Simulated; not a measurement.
Species: Cf2+. Configuration: [Rn] 5f10. Calculated with a radial shooting solver on a logarithmic mesh with Libxc functionals: Dirac Kohn-Sham, PBE, spin-unpolarised, spherical densities, finite nucleus; open shells fill j = l - 1/2 first; Fermi nuclear charge, rms radius 5.84 fm (estimated from 0.836 A^(1/3) + 0.57 fm).

X-ray form factor f0, the Fourier transform of the density (f0(0) = 96):

sin(theta)/lambda (1/angstrom)  f0 (electrons)
0.05                                    95.020
0.1                                     92.279
0.15                                    88.271
0.2                                     83.589
0.25                                    78.738
0.3                                     74.057
0.4                                     65.791
0.5                                     59.056
0.6                                     53.518
0.8                                     44.851
1                                       38.353
1.25                                    32.113
1.5                                     27.093
2                                       19.678

The calculation behind this took 0.18 s of wall time on one thread (processor not recorded).
